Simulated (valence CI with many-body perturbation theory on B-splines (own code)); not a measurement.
**The 103-electron sequence from Lr to Og15+**

Method: relativistic CI+MBPT: three valence electrons over a frozen Dirac-Fock core [Rn] 5f14, radial functions for each j: 9 s, 9 p, 10 d, 8 f, 5 g, 3 h, 1 i, with the one-electron correlation potential Σ1, the two-electron term Σ2, the three-electron term Σ3, Breit, model QED; selected CI, second order for the rest, scaled by the run's own slope (own B-spline code, finite nucleus). Basis and details of the method differ along the sequence, and some ions are missing.

Excitation energies in eV above the lowest level of each ion. Labels name the leading LS component, so a column can jump where levels mix; a blank means that no level of the computed list carries the label, and where several do, the lowest of them is shown. The ionisation energies from NIST are mostly theoretical or semi-empirical. By estimate, terms of the open shell hold to 2 to 4 % up to charges of about 25 and to about 1 % beyond; near the neutral end and where shells cross, configurations can be misplaced by 0.1 to 0.6 eV.

```json
{"Ion": "Lr", "Lowest level": "7s2.7p 2P°_1/2", "IE (eV)": "4.988", "IE, NIST (eV)": "4.96 ± 0.05", "6d3 4F_3/2": "", "6d3 4F_5/2": "", "6d3 4P_1/2": "", "6d3 4P_5/2": "", "6d3 2P_1/2": "", "6d3 2D_5/2": "", "6d3 2F_7/2": ""}
{"Ion": "Db2+", "Lowest level": "6d.7s2 2D_3/2", "IE (eV)": "24.646", "IE, NIST (eV)": "23.1 ± 1.6", "6d3 4F_3/2": "1.810", "6d3 4F_5/2": "2.640", "6d3 4P_1/2": "3.857", "6d3 4P_5/2": "", "6d3 2P_1/2": "", "6d3 2D_5/2": "", "6d3 2F_7/2": ""}
{"Ion": "Bh4+", "Lowest level": "6d3 4F_3/2", "IE (eV)": "49.34", "IE, NIST (eV)": "49 ± 0.5", "6d3 4F_3/2": "0", "6d3 4F_5/2": "1.496", "6d3 4P_1/2": "4.094", "6d3 4P_5/2": "3.924", "6d3 2P_1/2": "2.271", "6d3 2D_5/2": "", "6d3 2F_7/2": "5.399"}
{"Ion": "Mt6+", "Lowest level": "6d3 4F_3/2", "IE (eV)": "80.841", "IE, NIST (eV)": "", "6d3 4F_3/2": "0", "6d3 4F_5/2": "2.333", "6d3 4P_1/2": "3.388", "6d3 4P_5/2": "5.311", "6d3 2P_1/2": "6.400", "6d3 2D_5/2": "7.213", "6d3 2F_7/2": "7.804"}
{"Ion": "Rg8+", "Lowest level": "6d3 4F_3/2", "IE (eV)": "116.82", "IE, NIST (eV)": "", "6d3 4F_3/2": "0", "6d3 4F_5/2": "3.343", "6d3 4P_1/2": "4.555", "6d3 4P_5/2": "6.865", "6d3 2P_1/2": "8.807", "6d3 2D_5/2": "9.466", "6d3 2F_7/2": "10.29"}
{"Ion": "Fl11+", "Lowest level": "6d3 4F_3/2", "IE (eV)": "178.47", "IE, NIST (eV)": "", "6d3 4F_3/2": "0", "6d3 4F_5/2": "5.160", "6d3 4P_1/2": "6.544", "6d3 4P_5/2": "9.352", "6d3 2P_1/2": "12.86", "6d3 2D_5/2": "13.36", "6d3 2F_7/2": "14.44"}
{"Ion": "Lv13+", "Lowest level": "6d3 4F_3/2", "IE (eV)": "224.41", "IE, NIST (eV)": "", "6d3 4F_3/2": "0", "6d3 4F_5/2": "6.575", "6d3 4P_1/2": "8.057", "6d3 4P_5/2": "16.34", "6d3 2P_1/2": "15.91", "6d3 2D_5/2": "11.16", "6d3 2F_7/2": "17.58"}
{"Ion": "Og15+", "Lowest level": "6d3 4F_3/2", "IE (eV)": "274.09", "IE, NIST (eV)": "", "6d3 4F_3/2": "0", "6d3 4F_5/2": "8.160", "6d3 4P_1/2": "9.730", "6d3 4P_5/2": "19.67", "6d3 2P_1/2": "19.29", "6d3 2D_5/2": "13.10", "6d3 2F_7/2": "21.03"}
```

**Question.** Does the computed ground configuration or its J change in this range?

**Answer.** Yes, from 7s2.7p 2P°_1/2 in Lr to 6d.7s2 2D_3/2 in Db2+; from 6d.7s2 2D_3/2 in Db2+ to 6d3 4F_3/2 in Bh4+.

Shares of the ionisation energy in eV, for some of the ions:

```
  Ion     Σ1      Σ2        Σ3    Breit      QED
   Lr  0.382  -0.342  -0.00391  -0.0105  0.00702
 Bh4+   1.54   0.593  -0.00662  -0.0158   0.0129
 Rg8+   1.89   0.768  -0.00607  -0.0581   0.0257
Lv13+   2.19   0.865  -0.00778   -0.139   0.0390
```

Time and hardware: 8 timed runs behind this needed 2 to 3.9 min of wall time each (median 2.9 min), on one thread of Arm Neoverse V1 or Intel Xeon at 2.3 GHz. The hosts were shared with other jobs.
